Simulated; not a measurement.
Reactions of `B[AsH]CO`.

Isolated molecules relaxed with PBE0-D4/def2-TZVP; ΔE leaves out vibrations. CCSD(T)/CBS is the MP2 limit (def2-TZVPP, def2-QZVPP) plus CCSD(T) − MP2 in def2-TZVPP, frozen cores. This one scheme is used for every species, atoms too. DFT in def2-TZVPP. Open shells (•) are unrestricted, without spin–orbit coupling. Spin–orbit coupling would lower the free atoms: a little for B, C, O. For As, Br outer-core shells are correlated without core-valence functions, so the limit isn't a true one: a few kJ/mol of doubt a bond, and 10 to 20 or more in all where bonds break to atoms. Scalar relativity is left out up to krypton. One conformer a species, not always the lowest.

| reaction | PBE-D4 (eV) | r2SCAN-D4 (eV) | CCSD(T)/CBS(def2) (eV) |
| --- | --- | --- | --- |
| `B[AsH]CO` + `OC[SiH2]Cl` → `BOC[SiH2]Cl` + `OC[AsH2]` | -1.23 | -1.26 | -1.24 |
| `B[AsH]CO` + `C[SiH](O)Br` → `BO[SiH](C)Br` + `OC[AsH2]` | -1.10 | -1.14 | -1.12 |
| `B[AsH]CO` + NH₃ → `B[AsH]N` + CH₃OH | 0.14 | 0.14 | 0.16 |
| `B[AsH]CO` + SiH₄ → `B[AsH]C[SiH3]` + H₂O | -1.02 | -1.03 | -1.12 |
| `B[AsH]CO` + H₂ → `B[AsH2]` + CH₃OH | -0.50 | -0.54 | -0.55 |
| `B[AsH]CO` + `CN[SiH3]` → `OCCN[SiH3]` + `B[AsH2]` | -0.16 | -0.19 | -0.18 |
| `B[AsH]CO` + `BNCC=C` → `BN(B)CC=C` + `OC[AsH2]` | -0.69 | -0.73 | -0.74 |
| `B[AsH]CO` + `C[SiH3]` → `B[AsH]C[SiH3]` + CH₃OH | -0.04 | -0.03 | -0.08 |
| `B[AsH]CO` + `CC(N)=O` → `BNC(C)=O` + `OC[AsH2]` | -0.90 | -0.92 | -0.94 |
| `B[AsH]CO` → As• + B• + C• + 6 H• + O• | 34.79 | 34.27 | 34.08 |

Largest T1 diagnostic: 0.015, for `BNC(C)=O`.

Wall times of runs on species here (2 to 15 atoms): PBE-D4/def2-TZVPP single point (21 runs), 0.1 to 4.6 s each; r2SCAN-D4/def2-TZVPP single point (21 runs), 0.2 to 7.5 s each; MP2/def2-QZVPP single point (15 runs), 6 to 37 s each; PBE0-D4/def2-TZVP vibrational analysis (17 runs), 0.15 s to 3.9 min each. They ran on 2 to 4 threads of various AMD EPYC, Arm Neoverse and Intel Xeon processors (where recorded). Some hosts were shared with other jobs. The program was a development build.
